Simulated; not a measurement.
Computed with an electronic-structure code on PBE0-D4/def2-TZVP structures; ΔE is electronic, products minus reactants. CCSD(T)/CBS is the MP2 limit (def2-TZVPP, def2-QZVPP) plus CCSD(T) − MP2 in def2-TZVPP, frozen cores. This one scheme is used for every species. Functionals use def2-TZVPP. B3LYP here is the variant with VWN-RPA as its local correlation; programs differ in this. HSE06 is defined as in plane-wave codes. Elements past krypton have def2 core potentials. For I, Zr outer-core shells are correlated without core-valence functions, which leaves a few kJ/mol of doubt a bond. One conformer a species, not always the lowest.

`C[O][Zr]([NH2])([F])[I]` + NH₃ → `[NH2][Zr]([NH2])([F])[I]` + CH₃OH  (ligand exchange at a Zr–O bond)

Is it downhill or uphill in electronic energy at CCSD(T)/CBS, and by how much? (Estimate.)

Computed: Uphill: ΔE = +85.3 kJ/mol.

What do these levels give: LDA (SPW92), B3LYP-D4, r2SCAN0-D4, HSE06-D4, revPBE, B3LYP, r2SCANh, HF/def2-SVP, CCSD(T)/def2-SVP, HF/def2-TZVPP, HF/CBS(def2), CCSD/CBS(def2)? (Estimate.)

The program gave: LDA (SPW92) 83.0, B3LYP-D4 86.2, r2SCAN0-D4 83.9, HSE06-D4 81.6, revPBE 80.7, B3LYP 85.2, r2SCANh 84.1, HF/def2-SVP 92.1, CCSD(T)/def2-SVP 96.5, HF/def2-TZVPP 86.7, HF/CBS(def2) 87.4, CCSD/CBS(def2) 84.3 kJ/mol.

Largest T1 diagnostic among the species: 0.015.

At CCSD(T), def2-SVP lies +11.2 kJ/mol from the extrapolated value and def2-TZVPP +2.0 kJ/mol. Leaving LDA and LC-ωPBE aside and taking each functional with its dispersion term where it has one, the values, not all of them listed here, spread over 7.6 kJ/mol, from revPBE-D4 to CAM-B3LYP-D4.

Wall times of runs on species here (4 to 11 atoms): revPBE-D4/def2-TZVPP single point (4 runs), 0.56 to 7 s each on 2 threads; PBE0-D4/def2-TZVP relaxation (4 runs), 2.4 s to 3.9 min each on 2 threads, plus one NVIDIA H100 GPU for one of the runs. The processor was AMD EPYC 7R13 (where recorded). Some hosts and some GPUs were shared with other jobs. The program was a development build.
